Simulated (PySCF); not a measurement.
Cl$_{2}$Se, charge +1, doublet, at a GFN2-xTB geometry (a state made from the parent by changing its charge; the spin is typed, not shown lowest).

PySCF was given this input:
```python
from pyscf import gto, scf, dft

mol = gto.Mole()
mol.atom = '''
    Se    0.00125977    0.00114573    0.64595924
    Cl    1.04566240    1.26466714   -0.65024613
    Cl   -1.04818193   -1.26695861   -0.64167234
'''
mol.basis = '6-31g'
mol.charge = 1
mol.spin = 1
mol.verbose = 4
mol.symmetry = True
mol.build()

mf = dft.UKS(mol)
mf.xc = 'pbe0'
mf.kernel()
mf.analyze()
```

Q: Estimate the <S^2> that PBE0/6-31G in PySCF returns for this input.

A: 0.751

Q: Predict the number of basis functions from PBE0/6-31G.

A: 53

Q: Predict the total energy from PBE0/6-31G.

A: -90356.3931 eV

These values belong to the state on which the SCF converged, which isn't shown to be the lowest.
